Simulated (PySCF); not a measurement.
C2H2BF2N, SMILES B1(F)C=N[C@H]1F. Atoms are numbered in the order given.

```xyz
8

F      1.9405    -0.0800     0.0038
B      0.7230     0.2821     0.3541
C     -0.1253     1.5467     0.0918
N     -1.1102     0.7733    -0.2755
C     -0.6580    -0.5031     0.3715
F     -0.8046    -1.5937    -0.4314
H     -0.1328     2.6314    -0.0704
H     -1.2346    -0.6527     1.2978
```

Geometry optimised at r2SCAN-D4/def2-SVP. The structure was generated by enumeration; whether it is a known compound was not checked.

Level of theory: PySCF with CAM-B3LYP/def2-TZVP.

Gas-phase values at a fixed geometry.

```yaml
total_energy: -356.71433 hartree
highest_occupied_level: -9.54 eV
lowest_empty_level: -0.80 eV
orbital_gap: 8.75 eV
dipole_moment: 2.78 D
quadrupole, principal values (traceless, Buckingham form, about the centre of nuclear charge): -6.74, 1.72, 5.02 D·Å
mean_static_polarisability: 40.3 bohr³ (5.98 Å³)
polarisability_principal_values: 31.0, 42.8, 47.2 bohr³
```
